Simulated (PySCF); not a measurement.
Isomers of C6H11N. The calculation used TDDFT PBE0/def2-SVPD, vertical, gas phase, core orbitals frozen in the response in PySCF 2.14.0, density-fitted response routines. Geometries: GFN2-xTB; one conformer of each isolated species. Triplets are in the Tamm–Dancoff approximation.

A. `CCN[C@]12C[C@H]1C2`
B. `[H]/N=C1/CCC[C@H]1C`
C. `C=C(/C=C\C)CN`

Lowest singlet levels (six at most, fewer where fewer were computed) with oscillator strengths:

1. 5.27 eV (f 0.038); 5.60 eV (f 0.471); 6.03 eV (f 0.006); 6.31 eV (f 0.013); 6.51 eV (f 0.029); 6.78 eV (f 0.005); T1 3.21 eV
2. 5.08 eV (f 0.002); 6.68 eV (f 0.018); 7.10 eV (f 0.007); 7.48 eV (f 0.032); 7.50 eV (f 0.105); 7.69 eV (f 0.026); T1 4.36 eV
3. 5.96 eV (f 0.010); 6.50 eV (f 0.020); 6.69 eV (f 0.014); 6.90 eV (f 0.025); 6.96 eV (f 0.014); 7.18 eV (f 0.003); T1 5.79 eV

Problem. Which spectrum belongs to which structure?

Solution. 1 = C, 2 = B, 3 = A.
- A: S1 at 5.96 eV, HOMO→LUMO (93%); Löwdin shares by element: HOMO nitrogen 43%, carbon 32% or more (atoms not listed hold the other 25%); LUMO carbon 38% or more, hydrogen 11% or more (atoms not listed hold the other 51%); HOMO -6.33 and LUMO 0.80 eV.
- B: S1 at 5.08 eV, HOMO→LUMO (96%); Löwdin shares by element: HOMO nitrogen 55%, carbon 23% or more, hydrogen 8% or more; LUMO carbon 45% or more, nitrogen 26% (atoms not listed hold the other 29%); HOMO -7.00 and LUMO -0.06 eV.
- C: S1 at 5.27 eV, HOMO-1→LUMO (82%), HOMO→LUMO (17%); Löwdin shares by element: HOMO carbon 78% or more (atoms not listed hold the other 22%); LUMO carbon 76% or more (atoms not listed hold the other 24%); HOMO -6.40 and LUMO -0.55 eV.

Run times: 3 timed runs behind this (TDDFT PBE0/def2-SVPD; inputs of 18 atoms) needed 32 to 98 s of wall time each, on one thread of various AMD EPYC, Arm Neoverse and Intel Xeon processors. The hosts were shared with other jobs, which can slow a run.
